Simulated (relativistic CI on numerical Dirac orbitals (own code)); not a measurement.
# Calculated levels, Ra⁵¹⁺

Computed by Dirac-Coulomb-Breit CI, orbitals from a KLI potential per configuration, model QED (radiative potential, 1s self-energy scaled to tabulated hydrogen-like ionisation energies), unscaled Slater integrals (own radial code, finite nucleus).

Configuration list (outside the closed core [Ar] 3d10): 4s2.4p6.4d, 4s2.4p6.4f, 4s2.4p5.4d2, 4s2.4p5.4d.4f, 4s.4p6.4d2, 4s.4p6.4d.4f, 4s2.4p6.5s, 4s2.4p6.5p, 4p6.4d3, 4p5.4d4, 4p5.4d3.4f, 4s.4p6.4f2, 4s.4p5.4f3, 4p6.4f3. Double excitations out of closed p, d and f shells are left out; levels of such configurations are missing from the list, as are those of other unlisted configurations, and high levels can miss mixing partners.

The lowest level is 4s2.4p6.4d 2D_3/2, with 100 % of that term; Hund's rules for 4s2.4p6.4d give 2D with J = 3/2, in agreement.

| No. | Configuration | Term | J | E (10³ cm⁻¹) | % | Next component (%) | Lifetime (s) | jj configuration (%) |
| --- | --- | --- | --- | --- | --- | --- | --- | --- |
| 1 | 4s2.4p6.4d | 2D | 3/2 | 0.0 | 100 |  |  | 4d3/2 (100) |
| 2 | 4s2.4p6.4d | 2D | 5/2 | 389.2 | 100 |  | 1.59e-06 | 4d5/2 (100) |
| 3 | 4s2.4p5.4d2 | 4D° | 3/2 | 1650.1 | 39 | 25 4F° | 2.29e-10 | 4p3/2^3 4d3/2^2 (99) |
| 4 | 4s2.4p5.4d2 | 4D° | 1/2 | 1663.1 | 82 | 16 2P° | 5.34e-11 | 4p3/2^3 4d3/2^2 (94) |
| 5 | 4s2.4p5.4d2 | 4F° | 5/2 | 1688.2 | 34 | 24 2D° | 8.52e-11 | 4p3/2^3 4d3/2^2 (97) |
| 6 | 4s2.4p5.4d2 | 2G° | 7/2 | 1702.0 | 34 | 30 4G° | 4.20e-08 | 4p3/2^3 4d3/2^2 (99) |
| 7 | 4s2.4p5.4d2 | 2P° | 3/2 | 1790.1 | 32 | 22 4P° | 4.43e-10 | 4p3/2^3 4d3/2^2 (97) |
| 8 | 4s2.4p5.4d2 | 4D° | 5/2 | 2008.0 | 48 | 22 4P° | 2.27e-09 | 4p3/2^3 4d3/2 4d5/2 (99) |
| 9 | 4s2.4p5.4d2 | 4G° | 9/2 | 2039.3 | 70 | 19 2G° | 1.40e-06 | 4p3/2^3 4d3/2 4d5/2 (100) |
| 10 | 4s2.4p5.4d2 | 4F° | 7/2 | 2047.5 | 40 | 35 4D° | 7.51e-11 | 4p3/2^3 4d3/2 4d5/2 (97) |
| 11 | 4s2.4p5.4d2 | 4D° | 3/2 | 2069.9 | 46 | 34 2D° | 4.04e-11 | 4p3/2^3 4d3/2 4d5/2 (97) |
| 12 | 4s2.4p5.4d2 | 4P° | 5/2 | 2074.6 | 38 | 35 2F° | 9.19e-11 | 4p3/2^3 4d3/2 4d5/2 (98) |
| 13 | 4s2.4p5.4d2 | 2H° | 11/2 | 2086.5 | 70 | 30 4G° | 8.87e-04 | 4p3/2^3 4d3/2 4d5/2 (99) |
| 14 | 4s2.4p5.4d2 | 2G° | 7/2 | 2094.1 | 45 | 30 2F° | 4.49e-09 | 4p3/2^3 4d3/2 4d5/2 (99) |
| 15 | 4s2.4p5.4d2 | 2S° | 1/2 | 2117.3 | 33 | 31 4P° | 1.60e-06 | 4p3/2^3 4d3/2 4d5/2 (99) |
| 16 | 4s2.4p5.4d2 | 2F° | 7/2 | 2143.7 | 34 | 29 2G° | 4.11e-10 | 4p3/2^3 4d3/2 4d5/2 (98) |
| 17 | 4s2.4p5.4d2 | 4D° | 5/2 | 2148.3 | 45 | 40 2D° | 7.67e-11 | 4p3/2^3 4d3/2 4d5/2 (98) |
| 18 | 4s2.4p5.4d2 | 4S° | 3/2 | 2162.6 | 35 | 30 2D° | 2.64e-10 | 4p3/2^3 4d3/2 4d5/2 (98) |
| 19 | 4s2.4p5.4d2 | 2G° | 9/2 | 2171.5 | 63 | 20 2H° | 2.06e-05 | 4p3/2^3 4d3/2 4d5/2 (99) |
| 20 | 4s2.4p5.4d2 | 2F° | 5/2 | 2217.0 | 53 | 33 4s2.4p6.4f 2F° | 2.49e-12 | 4p3/2^3 4d3/2 4d5/2 (63) |
| 21 | 4s2.4p5.4d2 | 2D° | 3/2 | 2296.1 | 41 | 28 4F° | 6.68e-13 | 4p3/2^3 4d3/2 4d5/2 (95) |
| 22 | 4s2.4p5.4d2 | 2P° | 1/2 | 2366.1 | 73 | 20 4D° | 4.99e-13 | 4p3/2^3 4d3/2 4d5/2 (91) |
| 23 | 4s2.4p5.4d2 | 4G° | 11/2 | 2427.0 | 70 | 30 2H° | 9.37e-07 | 4p3/2^3 4d5/2^2 (99) |
| 24 | 4s2.4p6.4f | 2F° | 7/2 | 2428.4 | 38 | 31 4s2.4p5.4d2 2F° | 1.64e-10 | 4p3/2^3 4d5/2^2 (62) |
| 25 | 4s2.4p5.4d2 | 2D° | 5/2 | 2457.2 | 53 | 18 4P° | 2.74e-10 | 4p3/2^3 4d5/2^2 (99) |
| 26 | 4s2.4p5.4d2 | 4F° | 9/2 | 2479.0 | 48 | 43 2G° | 7.57e-07 | 4p3/2^3 4d5/2^2 (99) |
| 27 | 4s2.4p5.4d2 | 2P° | 1/2 | 2521.9 | 58 | 28 2S° | 2.32e-11 | 4p3/2^3 4d5/2^2 (98) |
| 28 | 4s2.4p5.4d2 | 2F° | 7/2 | 2545.0 | 39 | 29 4D° | 8.11e-11 | 4p3/2^3 4d5/2^2 (76) |
| 29 | 4s2.4p6.4f | 2F° | 5/2 | 2563.8 | 62 | 26 4s2.4p5.4d2 2F° | 3.44e-13 | 4f5/2 (62) |
| 30 | 4s2.4p5.4d2 | 2P° | 3/2 | 2624.9 | 57 | 23 2D° | 2.03e-09 | 4p3/2^3 4d5/2^2 (99) |
| 31 | 4s2.4p6.4f | 2F° | 7/2 | 2697.2 | 37 | 24 4s2.4p5.4d2 2F° | 6.62e-13 | 4p3/2^3 4d5/2^2 (57) |
| 32 | 4s2.4p5.4d2 | 2P° | 3/2 | 2726.3 | 52 | 16 2D° | 5.95e-13 | 4p3/2^3 4d5/2^2 (94) |
| 33 | 4s2.4p5.4d2 | 2D° | 5/2 | 2745.7 | 50 | 16 4D° | 4.46e-13 | 4p3/2^3 4d5/2^2 (93) |
| 34 | 4s2.4p5.4d2 | 4G° | 5/2 | 3591.2 | 47 | 42 2F° | 5.17e-13 | 4p1/2 4p3/2^4 4d3/2^2 (98) |
| 35 | 4s2.4p5.4d2 | 2P° | 1/2 | 3783.7 | 55 | 32 4D° | 2.12e-13 | 4p1/2 4p3/2^4 4d3/2^2 (97) |
| 36 | 4s2.4p5.4d2 | 2D° | 3/2 | 3841.8 | 59 | 25 4F° | 1.02e-13 | 4p1/2 4p3/2^4 4d3/2^2 (96) |
| 37 | 4s2.4p5.4d2 | 4G° | 7/2 | 3934.8 | 48 | 23 2G° | 1.24e-10 | 4p1/2 4p3/2^4 4d3/2 4d5/2 (100) |
| 38 | 4s2.4p5.4d2 | 2D° | 5/2 | 3944.2 | 27 | 21 4F° | 6.26e-12 | 4p1/2 4p3/2^4 4d3/2 4d5/2 (99) |
| 39 | 4s2.4p5.4d.4f | 4G | 5/2 | 3964.4 | 86 | 11 2F | 2.02e-11 | 4p3/2^3 4d3/2 4f5/2 (99) |
| 40 | 4s2.4p5.4d2 | 4D° | 3/2 | 3964.7 | 41 | 26 2D° | 6.08e-12 | 4p1/2 4p3/2^4 4d3/2 4d5/2 (98) |
| 41 | 4s2.4p5.4d2 | 4P° | 1/2 | 3971.7 | 47 | 28 4D° | 4.35e-09 | 4p1/2 4p3/2^4 4d3/2 4d5/2 (100) |
| 42 | 4s2.4p5.4d2 | 2H° | 9/2 | 3996.2 | 52 | 33 2G° | 7.99e-09 | 4p1/2 4p3/2^4 4d3/2 4d5/2 (99) |
| 43 | 4s2.4p5.4d.4f | 4G | 7/2 | 4038.6 | 47 | 28 4H | 1.06e-11 | 4p3/2^3 4d3/2 4f5/2 (90) |
| 44 | 4s2.4p5.4d.4f | 2I | 11/2 | 4044.8 | 45 | 34 4I | 2.95e-11 | 4p3/2^3 4d3/2 4f5/2 (100) |
| 45 | 4s2.4p5.4d.4f | 4F | 3/2 | 4047.7 | 46 | 24 2D | 2.33e-12 | 4p3/2^3 4d3/2 4f5/2 (94) |
| 46 | 4s2.4p5.4d.4f | 4D | 1/2 | 4069.1 | 67 | 29 2P | 1.58e-12 | 4p3/2^3 4d3/2 4f5/2 (97) |
| 47 | 4s2.4p5.4d.4f | 4F | 5/2 | 4072.8 | 30 | 29 2D | 2.34e-12 | 4p3/2^3 4d3/2 4f5/2 (90) |
| 48 | 4s2.4p5.4d.4f | 4H | 9/2 | 4082.5 | 32 | 27 2H | 3.35e-11 | 4p3/2^3 4d3/2 4f5/2 (99) |
| 49 | 4s2.4p5.4d.4f | 4F | 3/2 | 4106.2 | 55 | 27 4D | 1.06e-12 | 4p3/2^3 4d3/2 4f5/2 (84) |
| 50 | 4s2.4p5.4d.4f | 2F | 7/2 | 4106.6 | 29 | 26 4G | 1.75e-12 | 4p3/2^3 4d3/2 4f5/2 (98) |
| 51 | 4s2.4p5.4d.4f | 4F | 5/2 | 4121.1 | 42 | 19 4G | 9.08e-13 | 4p3/2^3 4d3/2 4f5/2 (84) |
| 52 | 4s2.4p5.4d.4f | 4P | 1/2 | 4160.0 | 53 | 23 2S | 2.15e-12 | 4p3/2^3 4d3/2 4f5/2 (79) |
| 53 | 4s2.4p5.4d.4f | 4F | 7/2 | 4161.1 | 24 | 23 4D | 1.72e-12 | 4p3/2^3 4d3/2 4f7/2 (88) |
| 54 | 4s2.4p5.4d2 | 2D° | 5/2 | 4163.2 | 42 | 22 4D° | 1.45e-13 | 4p1/2 4p3/2^4 4d3/2 4d5/2 (97) |
| 55 | 4s2.4p5.4d.4f | 4G | 9/2 | 4171.4 | 27 | 27 4H | 8.51e-13 | 4p3/2^3 4d3/2 4f5/2 (68) |
| 56 | 4s2.4p5.4d2 | 2F° | 7/2 | 4176.6 | 56 | 21 2G° | 1.62e-13 | 4p1/2 4p3/2^4 4d3/2 4d5/2 (95) |
| 57 | 4s2.4p5.4d.4f | 2H | 11/2 | 4190.1 | 38 | 31 4G | 2.07e-12 | 4p3/2^3 4d3/2 4f7/2 (96) |
| 58 | 4s2.4p5.4d.4f | 2G | 7/2 | 4190.1 | 37 | 24 4G | 7.14e-13 | 4p3/2^3 4d3/2 4f5/2 (84) |
| 59 | 4s2.4p5.4d2 | 2P° | 3/2 | 4195.4 | 47 | 18 4D° | 1.59e-13 | 4p1/2 4p3/2^4 4d3/2 4d5/2 (98) |
| 60 | 4s2.4p5.4d.4f | 4F | 9/2 | 4202.5 | 30 | 24 2G | 1.30e-12 | 4p3/2^3 4d3/2 4f7/2 (65) |
| 61 | 4s2.4p5.4d.4f | 4I | 13/2 | 4207.0 | 59 | 31 2I | 4.56e-12 | 4p3/2^3 4d3/2 4f7/2 (87) |
| 62 | 4s2.4p5.4d.4f | 2F | 5/2 | 4221.3 | 30 | 24 4D | 1.69e-12 | 4p3/2^3 4d3/2 4f7/2 (71) |
| 63 | 4s2.4p5.4d.4f | 4D | 7/2 | 4222.6 | 35 | 21 4F | 1.74e-12 | 4p3/2^3 4d3/2 4f7/2 (89) |
| 64 | 4s2.4p5.4d.4f | 4D | 3/2 | 4232.3 | 28 | 24 2P | 1.06e-12 | 4p3/2^3 4d3/2 4f5/2 (77) |
| 65 | 4s2.4p5.4d.4f | 2H | 9/2 | 4234.8 | 37 | 27 2G | 3.11e-12 | 4p3/2^3 4d3/2 4f7/2 (90) |
| 66 | 4s2.4p5.4d.4f | 2F | 5/2 | 4240.9 | 29 | 24 2D | 9.18e-13 | 4p3/2^3 4d3/2 4f5/2 (83) |
| 67 | 4s2.4p5.4d.4f | 4G | 9/2 | 4265.0 | 35 | 28 2G | 2.02e-12 | 4p3/2^3 4d3/2 4f7/2 (90) |
| 68 | 4s2.4p5.4d.4f | 2P | 3/2 | 4279.8 | 26 | 25 2D | 1.76e-12 | 4p3/2^3 4d3/2 4f7/2 (92) |
| 69 | 4s2.4p5.4d.4f | 2F | 5/2 | 4280.9 | 59 | 17 2D | 1.67e-12 | 4p3/2^3 4d3/2 4f7/2 (85) |
| 70 | 4s2.4p5.4d.4f | 2G | 7/2 | 4283.7 | 38 | 17 4D | 1.97e-12 | 4p3/2^3 4d3/2 4f7/2 (89) |

Energies count from the lowest computed level; ° marks odd parity; lifetimes are radiative, by E1, M1, E2, M2, E3 decay to levels of this space only. Filled j subshells are mostly left out of the jj labels.

The mean weight of the leading LS term, summed over parents, in these 70 levels is 47 %, and that of the leading jj configuration (from the same eigenvectors) 91 %, so jj coupling describes them better and the LS labels are nominal.

At this charge energies of transitions that change n are usually good to better than 1 %, and those within a shell (Δn = 0) to a few per cent.

LS names give the leading component of a level, which can be under half, so a name can repeat, a term be missing and a line seem to break the LS rules.

The calculation behind this took 2.7 s on one thread of Arm Neoverse N1. The host was shared, so the time is rough.
